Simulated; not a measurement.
Born–Oppenheimer molecular dynamics of F3GeH3 (7 atoms, charge 0, multiplicity 1). It starts at the highest image of a converged band. Of that band: Neighbouring images differ by up to 1.9 eV, so the band resolves the path poorly. A vibrational analysis at the climbing image gives one clearly imaginary mode, 1583i cm⁻¹: a first-order saddle point.

Theory: RHF/def2-SVP.

| Property | Result |
| --- | --- |
| ensemble | NVE (velocity Verlet) |
| time step | 0.5 fs |
| steps asked | 200 |
| starting velocities drawn for | 300 K |
| seed | 10921 |

First frame:

```xyz
7
Properties=species:S:1:pos:R:3
Ge -0.265 -0.065 -0.066
F -0.209 -0.808 1.755
F 1.304 0.548 0.118
F -0.880 1.061 -1.215
H -0.494 -1.408 -0.696
H -1.431 0.698 1.007
H -1.035 0.089 1.605
```

(1) What does the run give?

(2) What happens to the structure?

(3) How do temperature and energy run in time?

Answers

(1) All steps were run.

```json
{
  "steps done": "200",
  "time covered": "100 fs",
  "mean temperature over the second half": "2810 K",
  "spread of the potential energy over the second half": "46.6 meV per atom",
  "mean potential energy of the second half above the start": "-231.8 meV per atom"
}
```

The conserved energy stayed within 0.16 meV per atom of its start (net change -0.001 meV per atom), so the integration is sound. The kinetic energy rose, since the run started high on the potential surface and went downhill. It ends in pieces (F3GeH + H2), so much of that is their flight and rotation, not heat. A run of 0.1 ps of so small a system gives no equilibrium averages. The orbitals stay closed-shell, which can raise the energy where a bond breaks towards radicals; this wasn't checked here.

(2) Between its relaxed ends the band would form Ge1–H6, F2–H7 and break Ge1–F2, H6–H7. These pairs go: Ge1–H6 1.76 → 8.84 Å, F2–H7 1.23 → 8.86 Å, Ge1–F2 1.97 → 1.93 Å, H6–H7 0.94 → 0.75 Å. In the last frame they stand as before the step (other bonds may differ from the relaxed reactants and products). Also parted: Ge1–H7 1.85 → 9.14 Å. It ends as F3GeH + H2. Pairs count as bonded within 1.25 times the sum of covalent radii (0.12 Å more for H–H). This is one draw of velocities; another would differ in detail.

(3) 
| time (fs) | T (K) | potential energy less start (eV) | conserved less start (meV/atom) |
| --- | --- | --- | --- |
| 0.0 | 300 | 0.000 | 0.00 |
| 8.0 | 214 | 0.056 | 0.03 |
| 16.0 | 621 | -0.207 | 0.02 |
| 24.0 | 1936 | -1.058 | -0.01 |
| 32.0 | 3013 | -1.754 | -0.09 |
| 40.0 | 2496 | -1.418 | 0.13 |
| 48.0 | 4026 | -2.409 | -0.08 |
| 56.0 | 3090 | -1.803 | -0.01 |
| 64.0 | 2549 | -1.453 | 0.01 |
| 72.0 | 3135 | -1.832 | -0.02 |
| 80.0 | 2362 | -1.333 | -0.02 |
| 88.0 | 2459 | -1.396 | -0.08 |
| 96.0 | 3047 | -1.776 | -0.07 |

Time of the run: 5.5 min on 1 thread of Arm Neoverse V2, on a shared host, peak memory 0.17 GiB.
